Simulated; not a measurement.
Reaction (substitution at a C–O bond): `C[O][SnH]([CH3])[NH2]` + `C#C[SeH]` → `C#C[Se]C` + `[CH3][SnH]([NH2])[OH]`

Gas-phase electronic energies from the program, PBE0-D4/def2-TZVP geometries. CBS: MP2 limit from def2 TZ/QZ plus the TZ coupled-cluster correction, frozen cores. DFT in def2-TZVPP. B3LYP here is the variant with VWN-RPA as its local correlation; programs differ in this. Elements past krypton have def2 core potentials. For Se, Sn outer-core shells are correlated without core-valence functions, which leaves a few kJ/mol of doubt a bond. Scalar relativity is left out up to krypton. One conformer a species, not always the lowest.

(1) Is it downhill or uphill in electronic energy at CCSD(T)/CBS, and by how much? (Estimate.)

(2) What do these levels give: PBE-D4, ωB97X-V, ωB97M-V, B2PLYP, r2SCAN, B3LYP, HF/def2-TZVPP, CCSD/def2-TZVPP, CCSD(T)/def2-TZVPP, HF/def2-QZVPP, HF/CBS(def2), MP2/CBS(def2)? (An estimate is asked.)

Largest T1 diagnostic among the species: 0.012.

Answers

(1) Computed: Downhill: ΔE = -67.4 kJ/mol.

(2) The program gave: PBE-D4 -65.1, ωB97X-V -60.8, ωB97M-V -64.0, B2PLYP -65.5, r2SCAN -66.0, B3LYP -61.7, HF/def2-TZVPP -56.0, CCSD/def2-TZVPP -63.6, CCSD(T)/def2-TZVPP -65.1, HF/def2-QZVPP -56.0, HF/CBS(def2) -56.0, MP2/CBS(def2) -76.2 kJ/mol.

In def2-TZVPP, CCSD(T) changes the Hartree–Fock value by −9.1 kJ/mol (the triples alone add −1.5 kJ/mol) and MP2 changes it by −17.9 kJ/mol.

Wall-clock times of runs on species here (5 to 14 atoms): PBE-D4/def2-TZVPP single point (4 runs), 1.5 to 2.9 s each on 2 to 4 threads, plus one NVIDIA H100 GPU for one of the runs; PBE0-D4/def2-TZVP vibrational analysis (2 runs), 39 s to 2.3 min each on 2 threads. They ran on various AMD EPYC and Arm Neoverse processors. The hosts and some GPUs were shared, so the times are rough. The program was a development build.
